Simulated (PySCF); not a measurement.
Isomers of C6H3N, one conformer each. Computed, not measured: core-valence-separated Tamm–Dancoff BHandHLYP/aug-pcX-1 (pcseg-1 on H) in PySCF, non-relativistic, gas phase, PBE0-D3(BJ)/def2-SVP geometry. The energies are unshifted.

P. `C=C=CC#CC#N`
Q. `C(C#CC#N)C#C`

Main lines, eV (oscillator strength):
1. C K: 282.6 (0.067), 283.1 (0.058), 283.4 (0.079), 283.4 (0.066), 283.5 (0.070); N K: 396.7 (0.059), 396.7 (0.057)
2. C K: 283.4 (0.068), 283.5 (0.066), 283.6 (0.063), 283.6 (0.025), 283.7 (0.024); N K: 396.7 (0.059), 396.8 (0.059)
Listed: the first five lines at most of each edge with a tenth or more of its strongest line's intensity; roots within 0.03 eV on the same or equivalent atoms are summed. Only the lowest roots were sought, and the top ones are left out.

Question: Which spectrum belongs to which isomer?

Answer: 1 = P, 2 = Q.
- P: first C line listed at 282.6 eV, hole on the central carbon of cumulated double bonds; first N line listed at 396.7 eV, hole on the nitrile nitrogen (1s→π*).
- Q: first C line listed at 283.4 eV, hole on the alkyne carbon (1s→π*); first N line listed at 396.7 eV, hole on the nitrile nitrogen (1s→π*).

Question: What are the ground-state energies of the isomers at BHandHLYP/aug-pcX-1 (pcseg-1 on H), relative to the lowest?

Answer: P 0.0, Q 31.8 kJ/mol (electronic energies on these geometries, no dispersion or zero-point terms).

Time and hardware: of two timed runs behind this (inputs of 10 atoms), the shorter took 16 s of wall time and the longer 31 s, on one thread of Arm Neoverse V2 (where recorded). Some hosts were shared with other jobs, which can slow a run.
